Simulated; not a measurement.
The same substitution along the group O, S, Te.

Program: an electronic-structure code. Geometries: PBE0-D4/def2-TZVP. ΔE: electronic, gas phase. CCSD(T)/CBS adds triple-zeta CCSD(T) − MP2 to the extrapolated MP2 energy (def2 sets, frozen cores). This one scheme is used for every species. Functionals use def2-TZVPP. Elements past krypton have def2 core potentials. For Te outer-core shells are correlated without core-valence functions, which leaves a few kJ/mol of doubt a bond. One conformer a species, not always the lowest.

```
                             reaction  B2PLYP (eV)  PBE-D4 (eV)  ωB97X-V (eV)
        `CNCO` + H–F → `OCF` + CH₃NH₂         0.02         0.05          0.02
        `CNCS` + H–F → `FCS` + CH₃NH₂         0.12         0.14          0.12
`CNC[TeH]` + H–F → `FC[TeH]` + CH₃NH₂         0.25         0.26          0.24
```

Problem. Give the CCSD(T)/CBS values in the same order. (Best estimate.)

Solution. The calculation gave: 0.15, 0.26, 0.39 eV.

Largest T1 diagnostic: 0.011, for `FC[TeH]`.

Wall-clock times of runs on species here: PBE0-D4/def2-TZVP vibrational analysis (8 runs), 1.2 s to 2.5 min each. They ran on 2 to 4 threads of various AMD EPYC, Arm Neoverse and Intel Xeon processors (where recorded). Some shared hosts; development build.
